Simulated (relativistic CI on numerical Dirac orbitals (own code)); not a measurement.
# What each ingredient does to the levels of Lr25+

Base calculation: Dirac-Coulomb-Breit CI, orbitals from a KLI potential per configuration, a model potential for QED, unscaled Slater integrals.

Configuration list (outside the closed core [Kr] 4d10 4f14): 5s2 5p6 5d10, 5s2 5p6 5d9 5f, 5s2 5p6 5d9 6s, 5s2 5p6 5d9 5g, 5s2 5p5 5d10 5f, 5s2 5p6 5d9 6p, 5s2 5p5 5d10 5g, 5s2 5p6 5d9 6d, 5s 5p6 5d10 5f, 5s2 5p5 5d10 6s, 5s2 5p6 5d9 7s, 5s2 5p6 5d9 6f, 5s 5p6 5d10 5g, 5s2 5p6 5d9 7p, 5s2 5p5 5d10 6p, 5s2 5p6 5d9 7d, 5s2 5p6 5d9 6g, 5p6 5d10 5f2, 5p6 5d9 5f3, 5p6 5d9 5f2 6s, 5p6 5d9 5f2 5g, 5p5 5d10 5f3, 5p6 5d9 5f2 6p, 5p5 5d10 5f2 5g. Double excitations out of closed p, d and f shells are left out; levels of such configurations are missing from the list, as are those of other unlisted configurations, and high levels can miss mixing partners. These lack a partner that the ground configuration has and come out too high: 5s2 5p6 5d9 6d, 5s2 5p5 5d10 6s, 5s2 5p6 5d9 7s, 5s2 5p6 5d9 6f, 5s2 5p6 5d9 7p.

The lowest level and the first level of each name with at least 55 % of one term (blank where a level has no safe partner in the second run):

```tsv
Level	Base (cm⁻¹)	Shift (cm⁻¹)
5s2 5p6 5d10 1S_0	0	0
5s2 5p6 5d9 5f 3P°_0	1252505	+5815
5s2 5p6 5d9 5f 3P°_1	1268300	+4728
5s2 5p6 5d9 5f 3H°_5	1291918	+2054
5s2 5p6 5d9 6s 3D_3	1303576	+714
5s2 5p6 5d9 5f 3F°_3	1309705	+389
5s2 5p6 5d9 6s 1D_2	1313146	-183
5s2 5p6 5d9 5f 3H°_6	1316918	+3078
5s2 5p6 5d9 5f 3F°_4	1344795	+228
5s2 5p6 5d9 5f 3G°_5	1355118	-840
5s2 5p6 5d9 5f 3D°_1	1389836	+259
5s2 5p6 5d9 5f 3H°_4	1454623	+2195
5s2 5p6 5d9 6s 3D_1	1472456	+634
5s2 5p6 5d9 6s 3D_2	1479377	-141
```

At this charge energies of transitions that change n are usually good to better than 1 %, and those within a shell (Δn = 0) to a few per cent.

**Question.** One thing was changed in a second run, which moved the levels as shown. Which?
A. configuration mixing switched off
B. valence Slater integrals scaled by 0.9
C. Breit term removed
D. QED terms removed

**Answer.** B. Valence Slater integrals scaled by 0.9. Scaling acts on the splittings between terms and on the mixing, and leaves the fine structure of pure LS terms nearly alone; in jj coupling it moves the levels of one term differently.

LS names give the leading component of a level, which can be under half, so a name can repeat, a term be missing and a line seem to break the LS rules.

Cost: two timed runs behind this needed 4.7 s of wall time each, on one thread of Arm Neoverse V2. The hosts were shared with other jobs.
